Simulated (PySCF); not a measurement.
Run record: geometry optimisation, 1-bromo-1-cyclohexene, `BrC1=CCCCC1`.

Method: PBE0-D3(BJ)/def2-SVP geometry optimisation, gas phase (PySCF 2.14.0). Start geometry: GFN2-xTB. The input is one job of a driver script: a line of settings, then coordinates in Å.

Input:
```
{"job": {"xc": "PBE0", "basis": "def2-SVP", "d3": "d3bj", "grid": 1, "kind": "geom"}, "charge": 0, "multiplicity": 1}
Br     3.089702     1.281665    -0.515603
C      1.304796     0.630053    -0.235057
C      0.293133     1.479214    -0.187277
C     -1.117162     1.030346     0.044498
C     -1.173540    -0.397191     0.583029
C     -0.253053    -1.297322    -0.234522
C      1.198064    -0.849657    -0.066996
H      0.448461     2.538773    -0.329546
H     -1.603584     1.719284     0.739267
H     -1.660683     1.094305    -0.904452
H     -0.851701    -0.406304     1.626668
H     -2.199522    -0.767002     0.543741
H     -0.354054    -2.336865     0.081102
H     -0.532822    -1.234660    -1.288324
H      1.837652    -1.353423    -0.795918
H      1.566714    -1.122273     0.927979
```

Problem. Estimate the output.

Solution. 
```
step   0  E = -2807.16149065  max force = 0.020049
step   1  E = -2807.16295012  max force = 0.003138
step   2  E = -2807.16300505  max force = 0.001093
step   3  E = -2807.16300684  max force = 0.000587
step   4  E = -2807.16300984  max force = 0.000115
optimisation converged
```

Energies in Eh; «max force» is the largest Cartesian gradient component in Eh/bohr.

Problem. Give the first gradient maximum in eV/Å.

Solution. With 1 Eh/bohr = 51.422 eV/Å, 1.031 eV/Å.

Problem. How much energy does the optimisation release, in kJ/mol?

Solution. E(step 0) − E(last step) = 0.001519 Eh, which is 4.0 kJ/mol.

In short: final energy -2807.16301 Eh after 4 steps; dipole 2.07 D.

Problem. Give the final coordinates.

Solution. 0.035 Å rms from the input after alignment:
```
atom  x, y, z in Å
Br1    2.5152    0.7494   -0.1412
C2     0.7408    0.1075    0.0653
C3    -0.2835    0.9650    0.0925
C4    -1.6992    0.5107    0.3004
C5    -1.7787   -0.9212    0.8172
C6    -0.8330   -1.8289    0.0422
C7     0.6172   -1.3787    0.2016
H8    -0.0963    2.0345   -0.0369
H9    -2.2038    1.2021    0.9961
H10   -2.2502    0.6051   -0.6547
H11   -1.5009   -0.9373    1.8856
H12   -2.8139   -1.2912    0.7558
H13   -0.9344   -2.8755    0.3687
H14   -1.1031   -1.8049   -1.0278
H15    1.2621   -1.8684   -0.5456
H16    1.0189   -1.6812    1.1858
```

The run took about 2.6 min of CPU time (one thread, shared machine).
Labels such as C1 count atoms from 1, the log's own numbers from 0.
